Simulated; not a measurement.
Results of a calculation; reference values are marked as such.
Question: Species: the californium ion Cf2+. Configuration: [Rn] 5f10. Level of theory: Dirac Kohn-Sham, BLYP, spin-unpolarised, spherical densities, finite nucleus; open shells fill j = l - 1/2 first; Fermi nuclear charge, rms radius 5.84 fm (estimated from 0.836 A^(1/3) + 0.57 fm) (a radial shooting solver on a logarithmic mesh with Libxc functionals). Some entries of the table are withheld. Estimate them.

orbital  occ.  eigenvalue (hartree)  <r^2> (bohr^2)
1s1/2       2             -4965.972       0.0002181
2s1/2       2             -950.8693        0.003177
2p1/2       2             -920.2905        0.002152
2p3/2       4             -726.7304        0.003309
3s1/2       2             -245.1376         0.02061
3p1/2       2             -230.8681         0.01836
3p3/2       4             -185.5356         0.02440
3d3/2       4             -162.9283         0.01815
3d5/2       6             -154.0832         0.01974
4s1/2       2             -65.02273         0.09429
4p1/2       2             -58.40399         0.09317
4p3/2       4             -46.21252          0.1193
4d3/2       4             -35.70349          0.1167
4d5/2       6             -33.51534          0.1247
4f5/2       6             -19.66809          0.1142
4f7/2       8             -19.06845          0.1179
5s1/2       2             -15.17641          0.3896
5p1/2       2                   (1)          0.4166
5p3/2       4                   (2)          0.5341
5d3/2       4              -5.40429          0.6534
5d5/2       6              -4.94398          0.7027
6s1/2       2              -2.56556           1.910
6p1/2       2              -1.77127           2.398
6p3/2       4              -1.29519           3.373
5f5/2       6              -0.68799           1.699
5f7/2       4              -0.62854           1.846
7s1/2       0              -0.57175           12.25
6d3/2       0                   (3)           8.099
6d5/2       0                   (4)           8.929
7p1/2       0              -0.41919           17.17
7p3/2       0              -0.35956           22.15

Answer: 
(1) 5p1/2 eigenvalue (hartree): -12.47284
(2) 5p3/2 eigenvalue (hartree): -9.37256
(3) 6d3/2 eigenvalue (hartree): -0.50062
(4) 6d5/2 eigenvalue (hartree): -0.47392

Timing: the calculation behind this took 0.19 s of wall time on one thread (processor not recorded).
